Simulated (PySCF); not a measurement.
How methods differ on the ionisation energy of Pu⁷⁶⁺

Pu⁷⁶⁺ [Ar] → Pu⁷⁷⁺ [Ne] 3s2 3p5 [3p1/2^2 3p3/2^3, M_J = 3/2], as a difference of total energies. All numbers are calculated (PySCF 2.14, the two-component X2C-1e Hamiltonian, in an even-tempered Gaussian basis (17 s from 30 bohr⁻², ratio 2.4; 15 p from 39 bohr⁻², ratio 2.4; 4 d from 140 bohr⁻², ratio 2.6; 4 f from 210 bohr⁻², ratio 2.6)). Correlated levels: 1s2 frozen; the 50 highest virtual spinors dropped. "Screened" scales the spin-orbit matrix elements by Boettger's factors to mimic the two-electron term; Breit and QED terms are absent.

```
                    method  ionisation energy (eV)
           GHF (spin-free)                 10540.6
          GMP2 (spin-free)                 10541.8
 GHF (screened spin-orbit)                 10235.9
GMP2 (screened spin-orbit)                 10237.1
```

Breit and QED terms and the two-electron picture change are absent.

The spin-free rows lack the spin-orbit shift.

For comparison: 10230 ± 110 eV (theoretical estimate listed by NIST; NIST Atomic Spectra Database, ionization energies).
